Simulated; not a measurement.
`[BH2][AlH][CH2][SiH3]`, charge 0, multiplicity 1.

Question: Give a relaxed structure at PBE0-D4/def2-TZVP. (An estimate is asked.)

Answer: The calculation gave: 
```xyz
12

B     2.585    0.650   -0.070
Al    0.545    1.200   -0.227
C    -0.826   -0.082   -0.790
Si   -1.541   -1.061    0.627
H     3.059    0.193    0.934
H     3.369    0.770   -0.972
H     0.069    2.678    0.140
H    -0.411   -0.795   -1.511
H    -1.645    0.458   -1.277
H    -2.092   -0.148    1.668
H    -0.478   -1.882    1.273
H    -2.634   -1.980    0.204
```
This is one stationary point; other conformers may exist.

Wall-clock time of a run on this molecule: PBE0-D4/def2-TZVP vibrational analysis, 3.5 min. It ran on 2 threads of Arm Neoverse V2. Shared host; development build.
